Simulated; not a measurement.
Consider the substitution at a C–Ga bond: `N=[CH][Ga]([F])[SiH3]` + `C=N` → `C=NC=N` + `[F][GaH][SiH3]`.

Gas-phase electronic energies from the program, PBE0-D4/def2-TZVP geometries. CCSD(T)/CBS is the MP2 limit (def2-TZVPP, def2-QZVPP) plus CCSD(T) − MP2 in def2-TZVPP, frozen cores. This one scheme is used for every species. Functionals use def2-TZVPP. B3LYP here is the variant with VWN-RPA as its local correlation; programs differ in this. For Ga outer-core shells are correlated without core-valence functions, which leaves a few kJ/mol of doubt a bond. Scalar relativity is left out up to krypton. One conformer a species, not always the lowest.

`N=[CH][Ga]([F])[SiH3]`:

Cartesian coordinates in Å:
```
N -2.546 0.071 -0.138
C -1.792 -0.931 -0.333
Ga 0.192 -0.872 -0.197
F 0.991 -2.413 -0.519
Si 1.636 0.984 0.337
H -2.017 0.914 0.099
H -2.296 -1.870 -0.592
H 0.842 2.210 0.620
H 2.539 1.255 -0.812
H 2.450 0.652 1.535
```

`C=N`:

Cartesian coordinates in Å:
```
C -0.372 -0.077 0.088
N 0.524 0.455 -0.621
H -0.187 -0.691 0.977
H -1.418 0.072 -0.187
H 1.453 0.240 -0.257
```

`C=NC=N`:

Cartesian coordinates in Å:
```
C -1.300 -0.507 -0.219
N -0.074 -0.661 0.047
C 0.702 0.512 0.096
N 1.935 0.529 0.348
H -1.754 0.476 -0.405
H -1.950 -1.378 -0.270
H 0.182 1.458 -0.101
H 2.259 -0.428 0.505
```

`[F][GaH][SiH3]`:

Z-matrix (Å, degrees):
```
Si
Ga 1 2.406
H 1 1.487 2 109.6
H 1 1.487 2 109.4 3 119.3
H 1 1.487 2 111.2 3 -120.5
F 2 1.766 1 112.7 3 -56.8
H 2 1.565 1 135.0 3 123.4
```

```tsv
level	ΔE (kJ/mol)	difference from CCSD(T)/CBS
r2SCAN-D4	-15.1	-12.7
PBE0-D4	-13.7	-11.3
B3LYP-D4	-10.1	-7.7
ωB97X-V	-10.8	-8.4
ωB97M-V	-8.4	-6.0
PBE0	-15.0	-12.6
B3LYP	-12.1	-9.7
MP2/def2-TZVPP	-5.2	-2.8
SCS-MP2/def2-TZVPP	-4.6	-2.2
CCSD/def2-TZVPP	-3.1	-0.7
CCSD(T)/def2-TZVPP	-3.2	-0.8
HF/def2-QZVPP	-17.6	-15.2
MP2/def2-QZVPP	-5.0	-2.6
SCS-MP2/def2-QZVPP	-4.4	-2.0
HF/CBS(def2)	-17.7	-15.3
MP2/CBS(def2)	-4.3	-1.9
CCSD(T)/CBS	-2.4	0
```

Largest T1 diagnostic among the species: 0.015.

In def2-TZVPP, CCSD(T) changes the Hartree–Fock value by +13.6 kJ/mol (the triples alone add −0.1 kJ/mol) and MP2 changes it by +11.7 kJ/mol.

CCSD(T)/CBS has its own doubt, a few kJ/mol and more with outer-core shells, so smaller differences from it don't rank the levels.

Wall times of runs on species here (5 to 10 atoms): PBE0-D4/def2-TZVPP single point (4 runs), 0.8 to 3.4 s each on 2 to 4 threads; r2SCAN-D4/def2-TZVPP single point (4 runs), 2.2 to 5 s each on 2 to 4 threads; wB97X-V/def2-TZVPP single point (4 runs), 3 to 8 s each on 2 to 4 threads; PBE0-D4/def2-TZVP relaxation (4 runs), 8.5 to 44 s each on 2 to 4 threads; CCSD(T)/def2-QZVPP single point, 21 s on 2 threads; PBE0-D4/def2-TZVP vibrational analysis (3 runs), 11 to 77 s each on 2 to 4 threads. The processor was Arm Neoverse V2 (where recorded). Some hosts were shared, and the program was a development build.
